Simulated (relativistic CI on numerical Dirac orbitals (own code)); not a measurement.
Electric-dipole transitions in Cn X

Calculated at this level of theory: Dirac-Coulomb-Breit CI, separate exchange-only KLI orbitals for each configuration, model QED (radiative potential, 1s self-energy scaled to tabulated hydrogen-like ionisation energies up to Z = 110 and extrapolated), unscaled Slater integrals (own radial code, finite nucleus).

CI space (outside the closed core [Xe] 4f14 5d10 6s2): 5f14 6p6 6d3, 5f14 6p6 6d2 7s, 5f14 6p6 6d2 6f, 5f14 6p6 6d2 7p, 5f14 6p6 6d 7s 7p, 5f14 6p5 6d4, 5f14 6p6 6d 6f 7s, 5f14 6p6 6d2 6g, 5f14 6p6 6d2 7d, 5f14 6p6 6d2 8s, 5f14 6p6 6d2 5g, 5f14 6p5 6d3 6f, 5f14 6p6 6d2 8p, 5f13 6p6 6d4, 5f14 6p6 6d 5g 7p, 5f14 6p6 6d2 7f, 5f14 6p5 6d3 7s, 5f14 6p6 6d2 9s, 5f13 6p6 6d3 5g, 5f14 6p6 6d 5g 6f, 5f13 6p6 6d3 7s, 5f14 6p6 6d2 9p, 5f14 6p6 6d 6g 7p, 5f14 6p6 6d 7s2, 5f14 6p6 6f 7s2, 5f14 6p6 7s2 7p, 5f14 6p6 6g 7s2, 5f14 6p6 7s2 7d, 5f14 6p6 6d 6f2, 5f14 6p6 6f2 7s, 5f14 6p6 6f3, 5f14 6p6 6f2 7p, 5f14 6p6 6f2 6g, 5f14 6p6 6f2 7d, 5f14 6p6 6d 7p2, 5f14 6p6 7s 7p2, 5f14 6p6 6f 7p2, 5f14 6p6 7p3, 5f14 6p6 6g 7p2, 5f14 6p6 7p2 7d, 5f14 6p6 6d 5g 7s, 5f14 6p6 5g 7s2, 5f14 6p6 5g 6f 7s, 5f14 6p6 5g 7s 7p, 5f14 6p6 5g 6g 7s, 5f14 6p6 5g 7s 7d, 5f14 6p6 6d 5g2, 5f14 6p6 5g2 7s, 5f14 6p6 5g2 6f, 5f14 6p6 5g2 7p, 5f14 6p6 5g2 6g, 5f14 6p6 5g2 7d, 5f14 6p6 6d 6f 7p, 5f14 6p6 6f 7s 7p, 5f14 6p6 6f 6g 7p, 5f14 6p6 6f 7p 7d, 5f14 6p6 6d 6g 7s, 5f14 6p6 6f 6g 7s, 5f14 6p6 6g 7s 7p, 5f14 6p6 6g2 7s, 5f14 6p6 6g 7s 7d, 5f14 6p6 6d 6g2, 5f14 6p6 6f 6g2, 5f14 6p6 6g2 7p, 5f14 6p6 6g3, 5f14 6p6 6g2 7d. Double excitations out of closed p, d and f shells are left out; levels of such configurations are missing from the list, as are those of other unlisted configurations, and high levels can miss mixing partners. These lack a partner that the ground configuration has and come out too high: 5f14 6p6 6d2 8s, 5f14 6p6 6d2 5g, 5f14 6p5 6d3 6f, 5f14 6p6 6d2 8p, 5f14 6p6 6d2 7f.

| λ vac (Å) | Lower | Upper | A (s⁻¹) | log gf | S velocity/length |
| --- | --- | --- | --- | --- | --- |
| 176.80 | 5f14 6p6 6d3 4F_3/2 [1] | 5f14 6p5 6d3 7s 4G°_5/2 [313] | 6.20e+10 | 0.24 | 0.68 |
| 177.44 | 5f14 6p6 6d3 4F_3/2 [1] | 5f14 6p5 6d3 7s 4G°_5/2 [308] | 6.74e+10 | 0.28 | 0.60 |
| 177.67 | 5f14 6p6 6d3 4F_3/2 [1] | 5f14 6p5 6d3 7s 4F°_3/2 [307] | 2.31e+11 | 0.64 | 0.62 |
| 178.19 | 5f14 6p6 6d3 4F_5/2 [2] | 5f14 6p5 6d3 7s 4G°_7/2 [369] | 5.95e+10 | 0.36 | 0.65 |
| 178.43 | 5f14 6p6 6d3 4F_5/2 [2] | 5f14 6p5 6d3 7s 4G°_5/2 [367] | 9.02e+10 | 0.41 | 0.63 |
| 179.68 | 5f14 6p6 6d3 4F_7/2 [4] | 5f14 6p6 6d 6f 7s 2H°_9/2 [385] | 4.27e+10 | 0.31 | 0.68 |
| 191.52 | 5f14 6p6 6d3 4F_5/2 [2] | 5f14 6p5 6d4 2D°_5/2 [275] | 6.03e+10 | 0.30 | 0.57 |
| 192.32 | 5f14 6p6 6d3 4P_3/2 [3] | 5f14 6p5 6d4 2D°_3/2 [287] | 9.53e+10 | 0.32 | 0.61 |
| 192.93 | 5f14 6p6 6d3 4F_3/2 [1] | 5f14 6p5 6d4 2D°_3/2 [218] | 1.07e+11 | 0.38 | 0.58 |
| 193.66 | 5f14 6p6 6d3 4F_9/2 [9] | 5f14 6p5 6d4 2G°_9/2 [365] | 7.27e+10 | 0.61 | 0.58 |
| 194.05 | 5f14 6p6 6d3 4P_3/2 [3] | 5f14 6p5 6d4 2D°_5/2 [275] | 8.45e+10 | 0.46 | 0.57 |
| 194.13 | 5f14 6p6 6d3 4F_3/2 [1] | 5f14 6p5 6d4 2D°_5/2 [213] | 4.71e+10 | 0.20 | 0.60 |
| 194.15 | 5f14 6p6 6d3 4F_9/2 [9] | 5f14 6p5 6d4 2H°_11/2 [360] | 4.24e+10 | 0.46 | 0.59 |
| 194.53 | 5f14 6p6 6d3 4F_7/2 [4] | 5f14 6p5 6d4 2H°_9/2 [279] | 8.08e+10 | 0.66 | 0.60 |
| 194.87 | 5f14 6p6 6d3 4F_5/2 [2] | 5f14 6p5 6d4 4D°_3/2 [258] | 6.45e+10 | 0.17 | 0.59 |
| 194.94 | 5f14 6p6 6d3 4F_3/2 [1] | 5f14 6p5 6d4 2F°_5/2 [209] | 1.48e+11 | 0.70 | 0.59 |
| 195.04 | 5f14 6p6 6d3 2G_9/2 [5] | 5f14 6p5 6d4 2H°_9/2 [279] | 1.42e+11 | 0.91 | 0.56 |
| 195.52 | 5f14 6p6 6d3 4F_7/2 [4] | 5f14 6p6 6d 7s 7p 2F°_7/2 [274] | 6.74e+10 | 0.49 | 0.59 |
| 196.27 | 5f14 6p6 6d3 4F_7/2 [4] | 5f14 6p6 6d2 6f 2F°_7/2 [271] | 4.92e+10 | 0.36 | 0.57 |
| 197.72 | 5f14 6p6 6d3 2G_9/2 [5] | 5f14 6p5 6d4 2H°_11/2 [265] | 5.81e+10 | 0.61 | 0.58 |
| 197.78 | 5f14 6p6 6d3 4F_9/2 [9] | 5f14 6p5 6d4 2H°_9/2 [343] | 5.67e+10 | 0.52 | 0.57 |
| 197.99 | 5f14 6p6 6d3 2H_11/2 [12] | 5f14 6p5 6d4 2H°_11/2 [360] | 1.45e+11 | 1.01 | 0.52 |
| 198.33 | 5f14 6p6 6d3 4F_7/2 [4] | 5f14 6p5 6d4 2F°_5/2 [259] | 7.17e+10 | 0.40 | 0.57 |
| 198.68 | 5f14 6p6 6d3 2D_5/2 [14] | 5f14 6p5 6d4 2F°_7/2 [374] | 1.00e+11 | 0.68 | 0.56 |
| 199.24 | 5f14 6p6 6d3 2G_9/2 [5] | 5f14 6p5 6d4 2G°_7/2 [257] | 6.62e+10 | 0.50 | 0.59 |
| 199.52 | 5f14 6p6 6d3 4F_7/2 [8] | 5f14 6p5 6d4 2F°_7/2 [321] | 6.93e+10 | 0.52 | 0.56 |
| 199.78 | 5f14 6p6 6d3 4F_7/2 [4] | 5f14 6p5 6d4 2G°_9/2 [249] | 3.85e+10 | 0.36 | 0.56 |
| 200.14 | 5f14 6p6 6d3 2G_9/2 [5] | 5f14 6p5 6d4 2I°_11/2 [251] | 1.60e+11 | 1.06 | 0.64 |
| 200.35 | 5f14 6p6 6d3 4P_5/2 [7] | 5f14 6p5 6d4 2F°_7/2 [299] | 6.26e+10 | 0.48 | 0.59 |
| 200.71 | 5f14 6p6 6d3 4F_5/2 [2] | 5f14 6p5 6d4 4D°_7/2 [235] | 4.48e+10 | 0.34 | 0.60 |
| 201.88 | 5f14 6p6 6d3 4F_7/2 [4] | 5f14 6p5 6d4 2H°_9/2 [241] | 7.73e+10 | 0.67 | 0.63 |
| 202.43 | 5f14 6p6 6d3 2G_9/2 [5] | 5f14 6p5 6d4 2H°_9/2 [241] | 3.34e+10 | 0.31 | 0.53 |
| 203.02 | 5f14 6p6 6d3 4F_3/2 [1] | 5f14 6p5 6d4 4D°_1/2 [176] | 1.19e+11 | 0.17 | 0.53 |
| 203.83 | 5f14 6p6 6d3 4F_5/2 [2] | 5f14 6p5 6d4 2F°_7/2 [219] | 5.16e+10 | 0.41 | 0.62 |
| 210.01 | 5f14 6p6 6d3 2H_11/2 [12] | 5f14 6p6 6d2 6f 2I°_13/2 [295] | 2.16e+11 | 1.30 | 0.70 |
| 210.96 | 5f14 6p6 6d3 4F_9/2 [9] | 5f14 6p5 6d4 2H°_11/2 [265] | 5.64e+10 | 0.65 | 0.61 |
| 212.15 | 5f14 6p6 6d3 4F_7/2 [8] | 5f14 6p5 6d4 2G°_9/2 [249] | 4.29e+10 | 0.46 | 0.65 |
| 212.85 | 5f14 6p6 6d3 4F_9/2 [9] | 5f14 6p6 6d2 6f 2H°_11/2 [256] | 5.17e+10 | 0.62 | 0.76 |
| 217.76 | 5f14 6p6 6d3 2G_9/2 [17] | 5f14 6p5 6d4 4G°_11/2 [320] | 7.14e+10 | 0.78 | 0.69 |
| 231.63 | 5f14 6p6 6d3 2G_9/2 [17] | 5f14 6p6 6d2 6f 2H°_11/2 [256] | 8.58e+10 | 0.92 | 0.86 |
| 241.12 | 5f14 6p6 6d3 4F_9/2 [9] | 5f14 6p6 6d2 6f 2H°_11/2 [164] | 2.92e+10 | 0.49 | 0.89 |
| 305.84 | 5f14 6p6 6d3 2H_11/2 [12] | 5f14 6p6 6d2 7p 2G°_9/2 [72] | 2.88e+10 | 0.61 | 0.82 |
| 309.96 | 5f14 6p6 6d3 2G_9/2 [5] | 5f14 6p6 6d2 7p 2G°_7/2 [56] | 2.14e+10 | 0.39 | 0.79 |
| 386.94 | 5f14 6p6 6d3 4F_3/2 [1] | 5f14 6p6 6d2 7p 2D°_3/2 [36] | 1.53e+10 | 0.14 | 0.50 |
| 462.04 | 5f14 6p6 6d2 7s 4F_9/2 [26] | 5f14 6p6 6d2 7p 4G°_11/2 [73] | 1.45e+10 | 0.75 | 0.70 |

Terms are leading LS components. Brackets give the number of a level in order of energy, since labels repeat. The list gives strong lines, with weight on those to low levels, among the lowest 400 of 9279 levels, so that lines to higher ones, which can be the strongest, are missing. Levels whose partners in the same complex of configurations lie outside the list can be far off, and so can their lines. Rates are taken at the computed energies, electric ones in the length gauge. A velocity-to-length ratio far from 1 marks an uncertain rate.

At this charge energies of transitions that change n are usually good to better than 1 %, and those within a shell (Δn = 0) to a few per cent. Terms inside the open d or f shell come out 10 to 20 % too wide with unscaled integrals. Levels and lines within the n = 5 or 6 shells can be off by up to 10 % or somewhat more, and those that change n by about 2 %, since core polarisation is missing.

LS names give the leading component of a level, which can be under half, so a name can repeat, a term be missing and a line seem to break the LS rules.

Cost: the calculation behind this took 31 s of wall time on one thread of Intel Xeon Platinum 8259CL (Skylake/Cascade Lake). The host was shared, so the time is rough.
